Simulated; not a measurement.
Fractional charge and spin in the 6p shell of einsteinium: the spin-up occupation runs from 2 to 3 and the spin-down occupation from 2 to 3; the fullest corner is Es3+, [Hg] 5f(up 5, down 5) 6p(up 3, down 3). Method: scalar-relativistic Kohn-Sham, BLYP, spin-polarised, spherical densities, point nucleus; computed with a radial shooting solver on a logarithmic mesh with Libxc functionals. Energy (eV) above the fullest corner. The planes named below are the two flat planes that join the four corners, with an edge along up + down = one added electron.

\begin{tabular}{lrrrrr}
down \ up & 2 & 2.25 & 2.5 & 2.75 & 3 \\ \hline
2 & 130.716 & 111.378 & 92.884 & 75.230 & 58.409 \\
2.25 & 111.378 & 92.934 & 75.326 & 58.550 & 42.597 \\
2.5 & 92.884 & 75.326 & 58.597 & 42.690 & 27.597 \\
2.75 & 75.230 & 58.550 & 42.690 & 27.642 & 13.400 \\
3 & 58.409 & 42.597 & 27.597 & 13.400 & 0.000 \\
\end{tabular}

Corners above the fullest one (they belong to Es4+ and the next ion): (up 3, down 2) 58.409 eV, (up 2, down 3) 58.409 eV, (up 2, down 2) 130.72 eV. With half an added electron in each spin the energy lies 0.188 eV from the planes, and with half an added electron in spin up alone -1.678 eV. The planes are only a guide here: the flat-plane condition holds for ground states with one frontier orbital, while this shell lies below other occupied shells, so the corners above the fullest one are inner-hole states and not the ground states of those ions.

Time and hardware: 15 timed runs behind this took 0.81 to 8 s of wall time each (median 0.83 s), on one thread (processor not recorded).
